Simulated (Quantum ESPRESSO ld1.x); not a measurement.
Values are calculated unless marked as measured or tabulated.
Problem. All-electron atom: Lr4+ in [Xe] 4f14 5d10 5f13.25 6s1.75 6p6 (fractional occupations, a model configuration). Code: ld1.x of Quantum ESPRESSO 7.5. Model: scalar-relativistic Kohn-Sham, LDA (Slater exchange, VWN5 correlation), spin-polarised, spherical densities, point nucleus; open shells are filled with parallel spins first. Some entries of the table are withheld. Estimate them.

| orbital | occ. | eigenvalue (hartree) | <r> (bohr) | <r^2> (bohr^2) |
|---|---|---|---|---|
| 1s up | 1 | -5669.80 | 0.01138 | 0.0001857 |
| 1s down | 1 | -5669.80 | 0.01138 | 0.0001857 |
| 2s up | 1 | -1110.70 | 0.04778 | 0.002734 |
| 2s down | 1 | -1110.70 | 0.04778 | 0.002734 |
| 2p up | 3 | -877.085 | 0.04635 | 0.002642 |
| 2p down | 3 | -877.084 | 0.04635 | 0.002642 |
| 3s up | 1 | -291.289 | 0.1239 | 0.01762 |
| 3s down | 1 | -291.283 | 0.1239 | 0.01762 |
| 3p up | 3 | -228.158 | 0.1312 | 0.02001 |
| 3p down | 3 | -228.152 | 0.1312 | 0.02001 |
| 3d up | 5 | -183.443 | 0.1202 | 0.01686 |
| 3d down | 5 | -183.438 | 0.1202 | 0.01686 |
| 4s up | 1 | -80.0528 | 0.2655 | 0.07954 |
| 4s down | 1 | -80.0486 | 0.2655 | 0.07954 |
| 4p up | 3 | -59.5753 | 0.2919 | 0.09672 |
| 4p down | 3 | -59.5712 | 0.2919 | 0.09672 |
| 4d up | 5 | -42.5455 | 0.3014 | 0.1044 |
| 4d down | 5 | -42.5410 | 0.3014 | 0.1043 |
| 4f up | 7 | -25.6467 | 0.2898 | 0.09728 |
| 4f down | 7 | -25.6410 | 0.2898 | 0.09727 |
| 5s up | 1 | -20.0196 | 0.5338 | 0.3186 |
| 5s down | 1 | -20.0046 | 0.5337 | 0.3185 |
| 5p up | 3 | -13.3750 | 0.6099 | 0.4176 |
| 5p down | 3 | -13.3568 | 0.6097 | 0.4174 |
| 5d up | 5 | -7.44342 | 0.7007 | 0.5574 |
| 5d down | 5 | -7.42272 | 0.7005 | 0.5571 |
| 6s up | 1 | -4.19897 | 1.154 | 1.485 |
| 6s down | 0.75 | -4.17839 | 1.155 | 1.489 |
| 6p up | 3 | -2.61237 | (1) | 2.328 |
| 6p down | 3 | -2.59739 | (2) | 2.339 |
| 5f up | 7 | -2.03714 | 0.9532 | (3) |
| 5f down | 6.25 | -2.01584 | 0.9547 | (4) |

Solution. 
(1) 6p up <r> (bohr): 1.442
(2) 6p down <r> (bohr): 1.445
(3) 5f up <r^2> (bohr^2): 1.085
(4) 5f down <r^2> (bohr^2): 1.089

Run time: the run behind this took 1.9 s of wall time on one thread (processor not recorded).
